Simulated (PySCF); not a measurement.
## Gas-phase XPS of (MeGaNH)3 ring, computed

Species: (MeGaNH)3 ring, C3H12Ga3N3.
Geometry (PBE0-D3(BJ)/def2-SVP, Å), atoms numbered from 1 in this order:
```xyz
21
C3H12Ga3N3 angstrom
Ga    -0.6601    1.7725    0.2217
C     -1.3410    3.6013    0.4436
N      0.4783    1.2765   -1.1315
Ga     1.1588   -0.4017   -1.4359
C      2.3529   -0.8450   -2.9308
N      0.6165   -1.6401   -0.1927
Ga    -0.5092   -1.3478    1.2285
C     -1.0501   -2.7542    2.4876
N     -1.0880    0.3905    1.3525
H     -0.8626    4.0826    1.3111
H     -1.1342    4.2154   -0.4450
H     -2.4271    3.5987    0.6219
H      0.7402    1.9999   -1.7947
H      2.5313    0.0236   -3.5809
H      3.3240   -1.1978   -2.5501
H      1.9224   -1.6535   -3.5416
H      0.9613   -2.5881   -0.3126
H     -1.4577   -2.3290    3.4165
H     -1.8280   -3.3905    2.0364
H     -0.1986   -3.4022    2.7448
H     -1.7158    0.6048    2.1217
```

Level of theory: delta-SCF UKS SCAN, pcX-2 on the ionised atom, pcseg-1 elsewhere, spin-free X2C in PySCF 2.14.0. These are vertical core ionisation energies against the vacuum level, from separate self-consistent calculations with and without the core hole.

Task: List the computed XPS lines with their assignment.

Result: 
```
 atom(s)                    environment  level  binding energy (eV)  count
N3/N6/N9  nitrogen bonded to 2 Ga and H   N 1s               402.72      3
C2/C5/C8    carbon bonded to Ga and 3 H   C 1s               289.62      3
```

Task: Which effective nuclear charge Zeff reproduces each element's mean 1s value in the hydrogen-like formula E = 13.606 eV × Zeff²?

Result: C (Z = 6): mean 289.6 eV, Zeff = 4.61, Z − Zeff = 1.39; N (Z = 7): mean 402.7 eV, Zeff = 5.44, Z − Zeff = 1.56. Means run over the listed sites, weighted by atom count.

Task: Which photon wavelength matches the C 1s of C2/C5/C8 threshold?

Result: λ = hc/E = 12398.42 eV Å / 289.62 eV = 42.809 Å.

One atom of each set of topologically equivalent atoms was ionised and stands for the set; in this conformer not all members are related by symmetry, and their own values weren't computed. No level of gallium is listed. One conformer (not necessarily the lowest) at the PBE0-D3(BJ)/def2-SVP geometry, without solvent, vibrations or thermal averaging.

The PySCF run behind this (21 atoms in its input) took 17 s (wall time) on 2 threads of AMD EPYC 9R45, with a peak memory of 1.2 GiB. The host was shared, so the time is rough.
